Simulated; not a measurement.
Minus the highest occupied eigenvalue as an estimate of the ionisation energy, Cm to Cm19+. The LB94 potential has the -1/r tail that LDA and GGA lack but no energy functional. Method: scalar-relativistic Kohn-Sham, LB94 model potential, spin-polarised, spherical densities, finite nucleus; open shells are filled with parallel spins first (spin-orbit coupling, left out, can overturn this in heavy ions); Fermi nuclear charge, rms radius 5.8153 fm; computed with a radial shooting solver on a logarithmic mesh with Libxc functionals.

| species | configuration | HOMO | -e(HOMO) (eV) | <r> (bohr) | IE, NIST (eV) | kind |
|---|---|---|---|---|---|---|
| Cm | [Rn] 5f7 6d1 7s2 | 6d up | 6.378 | 2.78 | 5.992 | exp. |
| Cm+ | [Rn] 5f7 7s2 | 7s down | 14.187 | 3.37 | 12.4 | semi-emp. |
| Cm2+ | [Rn] 5f8 | 5f down | 23.061 | 1.25 | 20.1 | semi-emp. |
| Cm3+ | [Rn] 5f7 | 5f up | 39.718 | 1.18 | 37.7 | semi-emp. |
| Cm4+ | [Rn] 5f6 | 5f up | 55.576 | 1.14 | 51 | theory |
| Cm5+ | [Rn] 5f5 | 5f up | 72.600 | 1.10 | 69 | theory |
| Cm6+ | [Rn] 5f4 | 5f up | 90.666 | 1.06 | 97 | theory |
| Cm7+ | [Hg] 5f5 6p4 | 5f up | 104.23 | 1.06 | 112 | theory |
| Cm8+ | [Hg] 5f5 6p3 | 5f up | 120.95 | 1.05 | 128 | theory |
| Cm9+ | [Hg] 5f5 6p2 | 5f up | 138.08 | 1.03 | 144 | theory |
| Cm10+ | [Hg] 5f4 6p2 | 5f up | 158.68 | 1.01 | 167 | theory |
| Cm11+ | [Hg] 5f3 6p2 | 5f up | 180.08 | 0.983 | 190 | theory |
| Cm12+ | [Hg] 5f2 6p2 | 6p up | 201.00 | 1.36 | 213 | theory |
| Cm13+ | [Hg] 5f1 6p2 | 6p up | 219.82 | 1.33 | 235 | theory |
| Cm14+ | [Hg] 5f1 6p1 | 6p up | 237.49 | 1.31 | 253 | theory |
| Cm15+ | [Hg] 5f1 | 5f up | 265.61 | 0.922 | 272 | theory |
| Cm16+ | [Hg] | 6s | 322.72 | 1.14 | 311 | theory |
| Cm17+ | [Xe] 4f14 5d10 6s1 | 6s up | 343.58 | 1.13 | 332 | theory |
| Cm18+ | [Xe] 4f14 5d10 | 5d | 467.39 | 0.757 | 460 | theory |
| Cm19+ | [Xe] 4f14 5d9 | 5d down | 497.01 | 0.749 | 489 | theory |

Reference values: NIST Atomic Spectra Database (exp. = measured, semi-emp. = semi-empirical, theory = theoretical value adopted there). Open shells are spherical and high-spin; term and fine-structure splittings are not resolved. Spin-orbit splitting is averaged out at the scalar-relativistic level.

Time and hardware: 20 timed runs behind this needed 0.25 to 2.9 s of wall time each (median 0.3 s), on one thread (processor not recorded).
